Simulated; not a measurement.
The structure below was handed to an optimiser as a first guess. [SnF4]+ (intended: bonds F1–Sn2, Sn2–F3, Sn2–F4, Sn2–F5), positions of F1 and Sn2 exchanged.

```xyz
5

F      0.0010    -0.0017     0.0020
Sn    -0.9781    -1.4816    -0.7315
F     -1.1137     1.5595     0.0209
F      0.5497    -0.4171     1.7899
F      1.5411     0.3409    -1.0812
```
Charge +1, spin multiplicity 2.

Problem. Does this structure survive relaxation with PBE/def2-TZVP with def2 ECPs, unrestricted, and what comes out?

Solution. After 27 energy evaluations the energy has fallen by 153.7 kcal/mol and the intended bonds are there. Against the start: Newly counted as bonds: Sn2–F3 (3.14 → 2.01 Å), Sn2–F4 (3.13 → 1.86 Å), Sn2–F5 (3.13 → 1.86 Å). The end point (C2v): minimum.

Final geometry:
```xyz
5

F      0.4211     1.5777     0.5600
Sn     0.1227    -0.3162    -0.0354
F     -1.4049     0.9642    -0.2748
F     -0.1293    -1.4986     1.3846
F      0.9903    -0.7271    -1.6343
```

At the end point <S²> = 0.75. Spin–orbit coupling is left out, which matters for heavy atoms. Bonds are judged by distance (1.2 times the sum of covalent radii, 1.32 for bridging hydrogen, 1.5 where pieces are held stiffly; atoms across a flat four-ring of two O, N, S or halogen bridges, and doubly bridged s-block atoms, are not joined).
